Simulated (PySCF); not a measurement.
PySCF input file for C₄H₁₂Si₂, SMILES C=C(C)[SiH2][SiH2]C, CAM-B3LYP/def2-TZVP. The structure is a stationary point at PBE0-D3(BJ)/def2-SVP. This is a generated structure with no PubChem entry under its InChIKey; it may be hypothetical. Other conformers were not sampled.

```python
import numpy as np
from pyscf import gto, scf, dft, lo
from pyscf.data import radii

mol = gto.M(
    atom='''
    C    -2.63315130   -0.89540522    0.74540524
    C    -1.82980582   -0.21399037   -0.08373246
    C    -2.26361049    1.05735070   -0.75619556
    Si   -0.07734391   -0.82799541   -0.40342668
    Si    1.50931161    0.68308329    0.44658964
    C     3.27401710    0.12832592    0.07741167
    H    -3.65018199   -0.54844389    0.96849080
    H    -2.31573871   -1.82203313    1.23350819
    H    -1.60807302    1.90061652   -0.48015392
    H    -3.29716114    1.32736962   -0.48951104
    H    -2.20500478    0.96633113   -1.85380867
    H     0.10630197   -2.17233043    0.23028440
    H     0.15630301   -0.96929655   -1.87970726
    H     1.26146701    2.03365121   -0.15759422
    H     1.30475514    0.81695687    1.92530715
    H     4.00335884    0.84818576    0.47911477
    H     3.43565183    0.04424509   -1.00803697
    H     3.47607708   -0.85416862    0.53049187
    ''',
    basis='def2-TZVP',
    charge=0,
    spin=0,
    max_memory=1600,
    verbose=4,
)
mf = dft.RKS(mol, xc='cam-b3lyp').density_fit(auxbasis='def2-universal-jkfit')
mf.grids.level = 3
mf.conv_tol = 1e-10
mf.max_cycle = 100
mf.kernel()
mf.analyze()

# [left out here: the lines that compute and print the populations, bond orders and multipoles]
```

Output:

```
PySCF version 2.14.0

[INPUT] verbose = 4
[INPUT] num. atoms = 18
[INPUT] num. electrons = 64
[INPUT] charge = 0
[INPUT] spin (= nelec alpha-beta = 2S) = 0
[INPUT] symmetry False subgroup None
[INPUT] Mole.unit = angstrom
[INPUT] Symbol           X                Y                Z      unit          X                Y                Z       unit  Magmom
[INPUT]  1 C     -2.633151300000  -0.895405220000   0.745405240000 AA   -4.975934801542  -1.692070636306   1.408611755416 Bohr   0.0
[INPUT]  2 C     -1.829805820000  -0.213990370000  -0.083732460000 AA   -3.457831860935  -0.404383192594  -0.158231417136 Bohr   0.0
[INPUT]  3 C     -2.263610490000   1.057350700000  -0.756195560000 AA   -4.277603878793   1.998103240617  -1.429002505012 Bohr   0.0
[INPUT]  4 Si    -0.077343910000  -0.827995410000  -0.403426680000 AA   -0.146158807303  -1.564684557297  -0.762365936543 Bohr   0.0
[INPUT]  5 Si     1.509311610000   0.683083290000   0.446589640000 AA    2.852185579526   1.290840338367   0.843932109668 Bohr   0.0
[INPUT]  6 C      3.274017100000   0.128325920000   0.077411670000 AA    6.186995646143   0.242500843483   0.146286855145 Bohr   0.0
[INPUT]  7 H     -3.650181990000  -0.548443890000   0.968490800000 AA   -6.897844265920  -1.036408746791   1.830182366161 Bohr   0.0
[INPUT]  8 H     -2.315738710000  -1.822033130000   1.233508190000 AA   -4.376111937954  -3.443143605584   2.330992651508 Bohr   0.0
[INPUT]  9 H     -1.608073020000   1.900616520000  -0.480153920000 AA   -3.038817596102   3.591644690624  -0.907359406436 Bohr   0.0
[INPUT] 10 H     -3.297161140000   1.327369620000  -0.489511040000 AA   -6.230731543159   2.508365047868  -0.925041800551 Bohr   0.0
[INPUT] 11 H     -2.205004780000   0.966331130000  -1.853808670000 AA   -4.166855137557   1.826101181341  -3.503190673644 Bohr   0.0
[INPUT] 12 H      0.106301970000  -2.172330430000   0.230284400000 AA    0.200881609802  -4.105109564759   0.435174446760 Bohr   0.0
[INPUT] 13 H      0.156303010000  -0.969296550000  -1.879707260000 AA    0.295369881345  -1.831705012986  -3.552131915757 Bohr   0.0
[INPUT] 14 H      1.261467010000   2.033651210000  -0.157594220000 AA    2.383827164074   3.843043819790  -0.297809914614 Bohr   0.0
[INPUT] 15 H      1.304755140000   0.816956870000   1.925307150000 AA    2.465629874219   1.543824739882   3.638303219167 Bohr   0.0
[INPUT] 16 H      4.003358840000   0.848185760000   0.479114770000 AA    7.565251785956   1.602838789156   0.905395697534 Bohr   0.0
[INPUT] 17 H      3.435651830000   0.044245090000  -1.008036970000 AA    6.492441018061   0.083611102457  -1.904913796736 Bohr   0.0
[INPUT] 18 H      3.476077080000  -0.854168620000   0.530491870000 AA    6.568833669078  -1.614144755998   1.002484345608 Bohr   0.0

nuclear repulsion = 343.691126299312
number of shells = 118
number of NR pGTOs = 406
number of NR cGTOs = 270
basis = def2-TZVP
ecp = {}


[settings echo left out]
init E= -738.717359434521
  HOMO = -0.280515862321185  LUMO = -0.0559734111115304  gap/eV = 6.11011
cycle= 1 E= -738.567338731876  delta_E= 0.15  |g|= 0.368  |ddm|= 2.94
  HOMO = -0.27814701719495  LUMO = 0.0394428107605636  gap/eV = 8.64206
cycle= 2 E= -738.581982029748  delta_E= -0.0146  |g|= 0.297  |ddm|= 0.439
  HOMO = -0.31237843451931  LUMO = 0.0276358450555557  gap/eV = 9.25226
cycle= 3 E= -738.603612996737  delta_E= -0.0216  |g|= 0.0333  |ddm|= 0.218
  HOMO = -0.311035847725591  LUMO = 0.0307326884165442  gap/eV = 9.30000
cycle= 4 E= -738.603969126304  delta_E= -0.000356  |g|= 0.00873  |ddm|= 0.0428
  HOMO = -0.311354613271682  LUMO = 0.0305555496562293  gap/eV = 9.30385
cycle= 5 E= -738.603984125135  delta_E= -1.5e-05  |g|= 0.00364  |ddm|= 0.00884
  HOMO = -0.311293801077571  LUMO = 0.0306679398768967  gap/eV = 9.30525
cycle= 6 E= -738.603987156901  delta_E= -3.03e-06  |g|= 0.00113  |ddm|= 0.00287
  HOMO = -0.311303933001113  LUMO = 0.0306620767663418  gap/eV = 9.30537
cycle= 7 E= -738.603987509653  delta_E= -3.53e-07  |g|= 0.000354  |ddm|= 0.00121
  HOMO = -0.311304569580972  LUMO = 0.0306694105513439  gap/eV = 9.30559
cycle= 8 E= -738.603987544884  delta_E= -3.52e-08  |g|= 7.39e-05  |ddm|= 0.000329
  HOMO = -0.31130781740675  LUMO = 0.0306695720870788  gap/eV = 9.30568
cycle= 9 E= -738.603987547166  delta_E= -2.28e-09  |g|= 1.79e-05  |ddm|= 0.000134
  HOMO = -0.311307779965269  LUMO = 0.0306694438180404  gap/eV = 9.30567
cycle= 10 E= -738.603987547277  delta_E= -1.11e-10  |g|= 4.35e-06  |ddm|= 3.1e-05
  HOMO = -0.31130778899432  LUMO = 0.0306694555206329  gap/eV = 9.30567
cycle= 11 E= -738.603987547282  delta_E= -5.68e-12  |g|= 1.03e-06  |ddm|= 8.17e-06
  HOMO = -0.311307753485387  LUMO = 0.0306694983161709  gap/eV = 9.30568
Extra cycle  E= -738.603987547282  delta_E= 4.55e-13  |g|= 6.15e-07  |ddm|= 2.26e-06
converged SCF energy = -738.603987547282
**** SCF Summaries ****
Total Energy =                        -738.603987547281918
Nuclear Repulsion Energy =             343.691126299312486
[...]
pop of  3 Si 4f+1         0.00030
pop of  3 Si 4f+2         0.00024
pop of  3 Si 4f+3         0.00028
pop of  4 Si 1s           1.99999
pop of  4 Si 2s           1.99963
pop of  4 Si 3s           1.08048
pop of  4 Si 4s           0.00228
pop of  4 Si 5s           0.00025
pop of  4 Si 2px          1.99984
pop of  4 Si 2py          1.99983
pop of  4 Si 2pz          1.99983
pop of  4 Si 3px          0.75775
pop of  4 Si 3py          0.85024
pop of  4 Si 3pz          0.84042
pop of  4 Si 4px          0.00598
pop of  4 Si 4py          0.00663
pop of  4 Si 4pz          0.00636
pop of  4 Si 5px          0.00098
pop of  4 Si 5py          0.00050
pop of  4 Si 5pz          0.00053
pop of  4 Si 6px          0.00009
pop of  4 Si 6py          0.00006
pop of  4 Si 6pz          0.00007
pop of  4 Si 3dxy         0.00792
pop of  4 Si 3dyz         0.00529
pop of  4 Si 3dz^2        0.00834
pop of  4 Si 3dxz         0.00423
pop of  4 Si 3dx2-y2      0.00431
pop of  4 Si 4dxy         0.00108
pop of  4 Si 4dyz         0.00083
pop of  4 Si 4dz^2        0.00229
pop of  4 Si 4dxz         0.00076
pop of  4 Si 4dx2-y2      0.00220
pop of  4 Si 4f-3         0.00079
pop of  4 Si 4f-2         0.00012
pop of  4 Si 4f-1         0.00009
pop of  4 Si 4f+0         0.00128
pop of  4 Si 4f+1         0.00012
pop of  4 Si 4f+2         0.00024
pop of  4 Si 4f+3         0.00040
pop of  5 C 1s            1.99988
pop of  5 C 2s            1.06728
pop of  5 C 3s            0.00135
pop of  5 C 4s            0.00212
pop of  5 C 5s            0.00016
pop of  5 C 2px           1.20778
pop of  5 C 2py           1.14331
pop of  5 C 2pz           1.13831
pop of  5 C 3px           0.00171
pop of  5 C 3py           0.00143
pop of  5 C 3pz           0.00149
pop of  5 C 4px           0.00022
pop of  5 C 4py           0.00034
pop of  5 C 4pz           0.00026
pop of  5 C 3dxy          0.00059
pop of  5 C 3dyz          0.00090
pop of  5 C 3dz^2         0.00129
pop of  5 C 3dxz          0.00029
pop of  5 C 3dx2-y2       0.00105
pop of  5 C 4dxy          0.00041
pop of  5 C 4dyz          0.00008
pop of  5 C 4dz^2         0.00020
pop of  5 C 4dxz          0.00037
pop of  5 C 4dx2-y2       0.00021
pop of  5 C 4f-3          0.00055
pop of  5 C 4f-2          0.00005
pop of  5 C 4f-1          0.00004
pop of  5 C 4f+0          0.00107
pop of  5 C 4f+1          0.00011
pop of  5 C 4f+2          0.00008
pop of  5 C 4f+3          0.00037
pop of  6 H 1s            0.88349
pop of  6 H 2s            0.00420
pop of  6 H 3s            0.00239
pop of  6 H 2px           0.00072
pop of  6 H 2py           0.00015
pop of  6 H 2pz           0.00016
pop of  7 H 1s            0.87797
pop of  7 H 2s            0.00423
pop of  7 H 3s            0.00244
pop of  7 H 2px           0.00012
pop of  7 H 2py           0.00067
pop of  7 H 2pz           0.00030
pop of  8 H 1s            0.87695
pop of  8 H 2s            0.00336
pop of  8 H 3s            0.00226
pop of  8 H 2px           0.00024
pop of  8 H 2py           0.00053
pop of  8 H 2pz           0.00007
pop of  9 H 1s            0.88252
pop of  9 H 2s            0.00355
pop of  9 H 3s            0.00221
pop of  9 H 2px           0.00061
pop of  9 H 2py           0.00009
pop of  9 H 2pz           0.00005
pop of  10 H 1s           0.87648
pop of  10 H 2s           0.00342
pop of  10 H 3s           0.00229
pop of  10 H 2px          0.00004
pop of  10 H 2py          0.00004
pop of  10 H 2pz          0.00075
pop of  11 H 1s           1.09003
pop of  11 H 2s           0.00216
pop of  11 H 3s           0.00045
pop of  11 H 2px          0.00009
pop of  11 H 2py          0.00279
pop of  11 H 2pz          0.00062
pop of  12 H 1s           1.09594
pop of  12 H 2s           0.00236
pop of  12 H 3s           0.00071
pop of  12 H 2px          0.00009
pop of  12 H 2py          0.00007
pop of  12 H 2pz          0.00347
pop of  13 H 1s           1.09803
pop of  13 H 2s           0.00199
pop of  13 H 3s           0.00055
pop of  13 H 2px          0.00010
pop of  13 H 2py          0.00287
pop of  13 H 2pz          0.00058
pop of  14 H 1s           1.09411
pop of  14 H 2s           0.00233
pop of  14 H 3s           0.00052
pop of  14 H 2px          0.00010
pop of  14 H 2py          0.00005
pop of  14 H 2pz          0.00345
pop of  15 H 1s           0.86711
pop of  15 H 2s           0.00360
pop of  15 H 3s           0.00218
pop of  15 H 2px          0.00037
pop of  15 H 2py          0.00027
pop of  15 H 2pz          0.00009
pop of  16 H 1s           0.86918
pop of  16 H 2s           0.00345
pop of  16 H 3s           0.00218
pop of  16 H 2px          0.00010
pop of  16 H 2py          0.00002
pop of  16 H 2pz          0.00062
pop of  17 H 1s           0.86932
pop of  17 H 2s           0.00345
pop of  17 H 3s           0.00218
pop of  17 H 2px          0.00011
pop of  17 H 2py          0.00052
pop of  17 H 2pz          0.00012
 [note: PySCF takes these on meta-Lowdin orbitals]
 ** Mulliken atomic charges  **
charge of    0C =     -0.25217
charge of    1C =     -0.18019
charge of    2C =     -0.32591
charge of    3Si =      0.38424
charge of    4Si =      0.40796
charge of    5C =     -0.57330
charge of    6H =      0.10888
charge of    7H =      0.11427
charge of    8H =      0.11659
charge of    9H =      0.11097
charge of   10H =      0.11698
charge of   11H =     -0.09613
charge of   12H =     -0.10264
charge of   13H =     -0.10412
charge of   14H =     -0.10055
charge of   15H =      0.12638
charge of   16H =      0.12444
charge of   17H =      0.12430
Dipole moment(X, Y, Z, Debye):  0.17263,  0.18744, -0.13288
Mulliken charges [-0.2862 -0.0363 -0.3732  0.1736  0.1822 -0.4899  0.1124  0.1239  0.1317
  0.1168  0.1317 -0.0477 -0.0479 -0.0522 -0.0455  0.1353  0.1356  0.1358] spin [0. 0. 0. 0. 0. 0. 0. 0. 0. 0. 0. 0. 0. 0. 0. 0. 0. 0.]
lowdin charges [-0.2043 -0.3286 -0.288   0.2346  0.1698 -0.4793  0.1213  0.1247  0.1297
  0.1259  0.131  -0.0257 -0.0294 -0.0342 -0.0322  0.1279  0.1285  0.1284] spin [0. 0. 0. 0. 0. 0. 0. 0. 0. 0. 0. 0. 0. 0. 0. 0. 0. 0.]
meta_lowdin charges [-0.2522 -0.1802 -0.3259  0.3842  0.408  -0.5733  0.1089  0.1143  0.1166
  0.111   0.117  -0.0961 -0.1026 -0.1041 -0.1006  0.1264  0.1244  0.1243] spin [0. 0. 0. 0. 0. 0. 0. 0. 0. 0. 0. 0. 0. 0. 0. 0. 0. 0.]
IAO charges [-0.304  -0.2352 -0.4064  0.4907  0.5118 -0.7049  0.136   0.1419  0.1438
  0.139   0.1448 -0.1234 -0.131  -0.1325 -0.1286  0.154   0.1522  0.152 ] spin [0. 0. 0. 0. 0. 0. 0. 0. 0. 0. 0. 0. 0. 0. 0. 0. 0. 0.]
bond order C1-C2: Mayer 1.847, Wiberg (Lowdin) 2.084
bond order C1-C3: Mayer 0.017, Wiberg (Lowdin) 0.230
bond order C2-C3: Mayer 0.916, Wiberg (Lowdin) 1.268
bond order C1-Si4: Mayer 0.061, Wiberg (Lowdin) 0.261
bond order C2-Si4: Mayer 0.975, Wiberg (Lowdin) 1.047
bond order C3-Si4: Mayer -0.004, Wiberg (Lowdin) 0.146
bond order Si4-Si5: Mayer 0.942, Wiberg (Lowdin) 1.066
bond order Si5-C6: Mayer 0.969, Wiberg (Lowdin) 1.247
bond order C1-H7: Mayer 0.959, Wiberg (Lowdin) 0.885
bond order C2-H7: Mayer 0.001, Wiberg (Lowdin) 0.113
bond order C1-H8: Mayer 0.969, Wiberg (Lowdin) 0.887
bond order C2-H8: Mayer -0.008, Wiberg (Lowdin) 0.112
bond order C3-H9: Mayer 0.963, Wiberg (Lowdin) 0.889
bond order C3-H10: Mayer 0.981, Wiberg (Lowdin) 0.892
bond order C3-H11: Mayer 0.968, Wiberg (Lowdin) 0.890
bond order Si4-H12: Mayer 0.949, Wiberg (Lowdin) 0.913
bond order Si4-H13: Mayer 0.940, Wiberg (Lowdin) 0.915
bond order Si5-H14: Mayer 0.952, Wiberg (Lowdin) 0.923
bond order Si5-H15: Mayer 0.954, Wiberg (Lowdin) 0.925
bond order C6-H16: Mayer 0.955, Wiberg (Lowdin) 0.906
bond order C6-H17: Mayer 0.953, Wiberg (Lowdin) 0.906
bond order C6-H18: Mayer 0.954, Wiberg (Lowdin) 0.907
dipole / D [ 0.1726  0.1874 -0.1329] traceless quadrupole (Buckingham) / D A [[ 4.6533 -1.7024 -0.6674]
 [-1.7024 -2.2633 -2.5795]
 [-0.6674 -2.5795 -2.39  ]]
ESP charges [-0.6171  0.319  -0.5429 -0.0232  0.5408 -0.6853  0.2121  0.2072  0.1337
  0.1554  0.1542 -0.0407 -0.0457 -0.1421 -0.1491  0.173   0.1734  0.1773]
```

The run converged.
